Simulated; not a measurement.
Hs, configuration [Rn] 5f14 6d6 7s2.

Calculated with a radial shooting solver on a logarithmic mesh with Libxc functionals: scalar-relativistic Kohn-Sham, LDA (Slater exchange, VWN5 correlation), spin-polarised, spherical densities, finite nucleus; open shells are filled with parallel spins first (spin-orbit coupling, left out, can overturn this in heavy ions); Fermi nuclear charge, rms radius 5.97 fm (estimated from 0.836 A^(1/3) + 0.57 fm); hard spherical wall at 5 bohr.

Energy parts (eV):
| part | energy |
|---|---|
| total | -1156622.17 |
| kinetic | 1484814.42 |
| electron-nucleus | -3042258.26 |
| Hartree | 417607.24 |
| exchange-correlation | -16785.57 |

Orbitals (lengths in bohr, moments of r in powers of bohr; <r^-3> diverges for s and p1/2; r(90%) holds 90 % of the orbital's charge):
[
 {"orbital": "1s up", "occ.": "1", "eigenvalue (eV)": "-173997.1", "<r^4>": "7.859e-08", "r(90%)": "0.0199", "<r^-3>": "-"},
 {"orbital": "1s down", "occ.": "1", "eigenvalue (eV)": "-173997.1", "<r^4>": "7.859e-08", "r(90%)": "0.0199", "<r^-3>": "-"},
 {"orbital": "2s up", "occ.": "1", "eigenvalue (eV)": "-34789.54", "<r^4>": "9.813e-06", "r(90%)": "0.0696", "<r^-3>": "-"},
 {"orbital": "2s down", "occ.": "1", "eigenvalue (eV)": "-34789.45", "<r^4>": "9.813e-06", "r(90%)": "0.0696", "<r^-3>": "-"},
 {"orbital": "2p up", "occ.": "3", "eigenvalue (eV)": "-26819.90", "<r^4>": "0.00001108", "r(90%)": "0.0717", "<r^-3>": "97360"},
 {"orbital": "2p down", "occ.": "3", "eigenvalue (eV)": "-26819.81", "<r^4>": "0.00001108", "r(90%)": "0.0717", "<r^-3>": "97360"},
 {"orbital": "3s up", "occ.": "1", "eigenvalue (eV)": "-9220.034", "<r^4>": "0.0003474", "r(90%)": "0.169", "<r^-3>": "-"},
 {"orbital": "3s down", "occ.": "1", "eigenvalue (eV)": "-9219.989", "<r^4>": "0.0003474", "r(90%)": "0.169", "<r^-3>": "-"},
 {"orbital": "3p up", "occ.": "3", "eigenvalue (eV)": "-7081.305", "<r^4>": "0.0004877", "r(90%)": "0.185", "<r^-3>": "25210"},
 {"orbital": "3p down", "occ.": "3", "eigenvalue (eV)": "-7081.259", "<r^4>": "0.0004877", "r(90%)": "0.185", "<r^-3>": "25210"},
 {"orbital": "3d up", "occ.": "5", "eigenvalue (eV)": "-5676.343", "<r^4>": "0.0003892", "r(90%)": "0.175", "<r^-3>": "2337"},
 {"orbital": "3d down", "occ.": "5", "eigenvalue (eV)": "-5676.273", "<r^4>": "0.0003892", "r(90%)": "0.175", "<r^-3>": "2337"},
 {"orbital": "4s up", "occ.": "1", "eigenvalue (eV)": "-2569.721", "<r^4>": "0.006548", "r(90%)": "0.350", "<r^-3>": "-"},
 {"orbital": "4s down", "occ.": "1", "eigenvalue (eV)": "-2569.638", "<r^4>": "0.006548", "r(90%)": "0.350", "<r^-3>": "-"},
 {"orbital": "4p up", "occ.": "3", "eigenvalue (eV)": "-1876.355", "<r^4>": "0.01021", "r(90%)": "0.392", "<r^-3>": "7193"},
 {"orbital": "4p down", "occ.": "3", "eigenvalue (eV)": "-1876.273", "<r^4>": "0.01021", "r(90%)": "0.392", "<r^-3>": "7193"},
 {"orbital": "4d up", "occ.": "5", "eigenvalue (eV)": "-1341.542", "<r^4>": "0.01243", "r(90%)": "0.413", "<r^-3>": "625.3"},
 {"orbital": "4d down", "occ.": "5", "eigenvalue (eV)": "-1341.449", "<r^4>": "0.01243", "r(90%)": "0.413", "<r^-3>": "625.3"},
 {"orbital": "4f up", "occ.": "7", "eigenvalue (eV)": "-829.3206", "<r^4>": "0.01164", "r(90%)": "0.408", "<r^-3>": "146.4"},
 {"orbital": "4f down", "occ.": "7", "eigenvalue (eV)": "-829.2333", "<r^4>": "0.01164", "r(90%)": "0.408", "<r^-3>": "146.4"},
 {"orbital": "5s up", "occ.": "1", "eigenvalue (eV)": "-635.1811", "<r^4>": "0.09782", "r(90%)": "0.685", "<r^-3>": "-"},
 {"orbital": "5s down", "occ.": "1", "eigenvalue (eV)": "-635.0009", "<r^4>": "0.09782", "r(90%)": "0.685", "<r^-3>": "-"},
 {"orbital": "5p up", "occ.": "3", "eigenvalue (eV)": "-406.3393", "<r^4>": "0.1749", "r(90%)": "0.793", "<r^-3>": "2000"},
 {"orbital": "5p down", "occ.": "3", "eigenvalue (eV)": "-406.1680", "<r^4>": "0.1748", "r(90%)": "0.793", "<r^-3>": "2000"},
 {"orbital": "5d up", "occ.": "5", "eigenvalue (eV)": "-215.2524", "<r^4>": "0.3129", "r(90%)": "0.920", "<r^-3>": "150.6"},
 {"orbital": "5d down", "occ.": "5", "eigenvalue (eV)": "-215.0584", "<r^4>": "0.3118", "r(90%)": "0.920", "<r^-3>": "150.6"},
 {"orbital": "6s up", "occ.": "1", "eigenvalue (eV)": "-102.5251", "<r^4>": "1.963", "r(90%)": "1.45", "<r^-3>": "-"},
 {"orbital": "6s down", "occ.": "1", "eigenvalue (eV)": "-101.6541", "<r^4>": "1.930", "r(90%)": "1.44", "<r^-3>": "-"},
 {"orbital": "6p up", "occ.": "3", "eigenvalue (eV)": "-45.3972", "<r^4>": "5.367", "r(90%)": "1.87", "<r^-3>": "350.3"},
 {"orbital": "6p down", "occ.": "3", "eigenvalue (eV)": "-43.8682", "<r^4>": "5.259", "r(90%)": "1.86", "<r^-3>": "357.4"},
 {"orbital": "5f up", "occ.": "7", "eigenvalue (eV)": "-40.3473", "<r^4>": "1.042", "r(90%)": "1.23", "<r^-3>": "23.32"},
 {"orbital": "5f down", "occ.": "7", "eigenvalue (eV)": "-39.9084", "<r^4>": "1.009", "r(90%)": "1.22", "<r^-3>": "23.49"},
 {"orbital": "7s up", "occ.": "1", "eigenvalue (eV)": "-6.1091", "<r^4>": "63.97", "r(90%)": "3.53", "<r^-3>": "-"},
 {"orbital": "7s down", "occ.": "1", "eigenvalue (eV)": "-4.5117", "<r^4>": "67.27", "r(90%)": "3.58", "<r^-3>": "-"},
 {"orbital": "6d up", "occ.": "5", "eigenvalue (eV)": "-3.7766", "<r^4>": "31.54", "r(90%)": "3.01", "<r^-3>": "12.51"},
 {"orbital": "6d down", "occ.": "1", "eigenvalue (eV)": "-1.8768", "<r^4>": "33.48", "r(90%)": "3.07", "<r^-3>": "12.40"},
 {"orbital": "7p up", "occ.": "0", "eigenvalue (eV)": "3.9554", "<r^4>": "109.3", "r(90%)": "3.94", "<r^-3>": "55.58"},
 {"orbital": "7p down", "occ.": "0", "eigenvalue (eV)": "5.0704", "<r^4>": "112.7", "r(90%)": "3.97", "<r^-3>": "52.22"},
 {"orbital": "6f up", "occ.": "0", "eigenvalue (eV)": "16.5615", "<r^4>": "122.2", "r(90%)": "4.05", "<r^-3>": "0.6754"},
 {"orbital": "7d up", "occ.": "0", "eigenvalue (eV)": "17.4460", "<r^4>": "143.6", "r(90%)": "4.19", "<r^-3>": "8.293"},
 {"orbital": "6f down", "occ.": "0", "eigenvalue (eV)": "17.6872", "<r^4>": "127.2", "r(90%)": "4.07", "<r^-3>": "0.5946"},
 {"orbital": "7d down", "occ.": "0", "eigenvalue (eV)": "18.3793", "<r^4>": "144.2", "r(90%)": "4.20", "<r^-3>": "8.550"}
]

The highest occupied level is 6d down at -1.877 eV. Summed over all electrons, <r^2> = 75.77 bohr^2, which gives a Langevin (diamagnetic) susceptibility term of -60 x 10^-6 cm^3/mol. The electron density at the nucleus is 2.807e+07 e/bohr^3 (large components only). The spin density at the nucleus is -30.91 e/bohr^3 (1s -0.91, 2s -5.42, 3s 1.58, 4s 2.13, 5s -0.13, 6s -96.96, 7s 68.81).

Run time: the calculation behind this took 0.25 s of wall time on one thread (processor not recorded).
